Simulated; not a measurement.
Program: an electronic-structure code. Geometries: PBE0-D4/def2-TZVP. ΔE: electronic, gas phase. CCSD(T)/CBS adds triple-zeta CCSD(T) − MP2 to the extrapolated MP2 energy (def2 sets, frozen cores). This one scheme is used for every species. DFT in def2-TZVPP. Each species was taken in one conformer, which may not be the lowest. Close contacts that the SMILES don't draw, and that count in the energies: O···B 1.68 Å in `BCO`.

Consider the cleavage of the Al–B bond: `OC[BH][AlH2]` + `[SiH3]N[SiH3]` → `[AlH2][N]([SiH3])[SiH3]` + `BCO`.

`OC[BH][AlH2]`:

```xyz
10

O    -0.876   -0.039    2.171
C    -0.260   -0.455    0.967
B    -0.149    0.653   -0.114
Al    0.718    0.396   -2.038
H    -0.902   -0.782    2.779
H     0.759   -0.848    1.145
H    -0.798   -1.307    0.508
H    -0.593    1.735    0.171
H     2.263    0.694   -2.297
H    -0.162   -0.046   -3.292
```

`[SiH3]N[SiH3]`:

Z-matrix (Å, degrees):
```
Si
N 1 1.726
H 1 1.490 2 112.6
H 1 1.484 2 107.4 3 119.9
H 1 1.489 2 110.9 3 -120.0
Si 2 1.726 1 128.9 3 -109.8
H 2 1.011 1 115.5 3 66.2
H 6 1.490 2 112.6 1 109.8
H 6 1.484 2 107.4 1 -10.1
H 6 1.488 2 110.9 1 -130.1
```

`[AlH2][N]([SiH3])[SiH3]`:

```xyz
12

Al    0.563   -0.837   -1.676
N     0.046   -0.069   -0.137
Si    0.402   -0.803    1.398
Si   -0.827    1.435   -0.133
H     0.203   -0.102   -3.027
H     1.348   -2.205   -1.592
H    -0.850   -1.105    2.144
H     1.221    0.110    2.243
H     1.154   -2.064    1.172
H    -1.033    1.883   -1.533
H    -0.075    2.482    0.611
H    -2.151    1.275    0.530
```

`BCO`:

Z-matrix (Å, degrees):
```
B
O 1 1.676
C 1 1.551 2 55.2
H 1 1.199 2 109.7 3 -111.5
H 1 1.194 2 109.5 3 113.5
H 2 0.963 1 108.4 3 101.3
H 3 1.085 1 122.4 2 96.4
H 3 1.086 1 122.7 2 -100.9
```

(1) Is it downhill or uphill in electronic energy at CCSD(T)/CBS, and by how much? (An estimate is asked.)

(2) What do these levels give: r2SCAN0-D4, ωB97X-V, r2SCAN0, CCSD/def2-TZVPP, CCSD(T)/def2-TZVPP, HF/def2-QZVPP? (An estimate is asked.)

Largest T1 diagnostic among the species: 0.012.

Answers

(1) Computed: Downhill: ΔE = -142.1 kJ/mol.

(2) The calculation gave: r2SCAN0-D4 -141.1, ωB97X-V -136.5, r2SCAN0 -139.6, CCSD/def2-TZVPP -139.0, CCSD(T)/def2-TZVPP -146.5, HF/def2-QZVPP -108.0 kJ/mol.

The D4 term adds −9.1 kJ/mol with B3LYP and −4.8 kJ/mol with PBE0; it sums over pairs of atoms, weighted by their polarisabilities, and B3LYP, whose exchange is more repulsive, gets the larger term. In def2-TZVPP, CCSD(T) changes the Hartree–Fock value by −38.7 kJ/mol (the triples alone add −7.6 kJ/mol) and MP2 changes it by −52.5 kJ/mol.

B3LYP here is the variant with VWN-RPA as its local correlation; programs differ in this.

Wall times of runs on species here (8 to 12 atoms): PBE0-D4/def2-TZVPP single point (4 runs), 1.6 to 4.3 s each on 2 to 4 threads; r2SCAN0-D4/def2-TZVPP single point (4 runs), 2.8 to 6.5 s each on 2 to 4 threads; MP2/def2-QZVPP single point (3 runs), 10 to 26 s each on 2 to 4 threads; CCSD(T)/def2-QZVPP single point, 17 s on one NVIDIA H100 GPU, with 2 threads; PBE0-D4/def2-TZVP relaxation (4 runs), 16 s to 1.7 min each on 2 to 4 threads; PBE0-D4/def2-TZVP vibrational analysis (4 runs), 49 s to 2.8 min each on 2 to 4 threads. They ran on Arm Neoverse V2 or Intel Xeon 6975P-C (where recorded). Some hosts and some GPUs were shared, and the program was a development build.
